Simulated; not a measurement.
The numbers below are computed, except where a source is named.
All-electron atom: Md2+ in [Rn] 5f13. Code: a radial shooting solver on a logarithmic mesh with Libxc functionals. Model: Dirac Kohn-Sham, LB94 model potential, spin-unpolarised, spherical densities, finite nucleus; open shells fill j = l - 1/2 first; Fermi nuclear charge, rms radius 5.89 fm (estimated from 0.836 A^(1/3) + 0.57 fm). Some entries of the table are withheld. Estimate them.

orbital,occ.,eigenvalue (eV),<r> (bohr)
1s1/2,2,-146216.6,0.01180
2s1/2,2,-28368.19,0.04857
2p1/2,2,(1),0.03867
2p3/2,4,(2),0.05022
3s1/2,2,-7388.035,0.1272
3p1/2,2,(3),0.1186
3p3/2,4,(4),0.1392
3d3/2,4,-4870.763,0.1193
3d5/2,6,-4591.878,0.1252
4s1/2,2,-1995.645,0.2746
4p1/2,2,(5),0.2711
4p3/2,4,(6),0.3102
4d3/2,4,-1102.616,(7)
4d5/2,6,-1032.487,(8)
4f5/2,6,-631.1973,0.2964
4f7/2,8,-611.5024,0.3017
5s1/2,2,-475.3719,0.5547
5p1/2,2,-395.4201,0.5700
5p3/2,4,-290.1266,0.6540
5d3/2,4,-172.7048,0.7134
5d5/2,6,-157.3355,0.7419
6s1/2,2,-84.5479,1.226
6p1/2,2,-60.5310,1.363
6p3/2,4,-44.3824,1.648
5f5/2,6,(9),1.053
5f7/2,7,(10),1.093

Answer. 
(1) 2p1/2 eigenvalue (eV): -27513.81
(2) 2p3/2 eigenvalue (eV): -21311.54
(3) 3p1/2 eigenvalue (eV): -6981.190
(4) 3p3/2 eigenvalue (eV): -5518.936
(5) 4p1/2 eigenvalue (eV): -1804.308
(6) 4p3/2 eigenvalue (eV): -1407.572
(7) 4d3/2 <r> (bohr): 0.3035
(8) 4d5/2 <r> (bohr): 0.3145
(9) 5f5/2 eigenvalue (eV): -29.1213
(10) 5f7/2 eigenvalue (eV): -26.9346

The calculation behind this needed 0.24 s of wall time on one thread (processor not recorded).
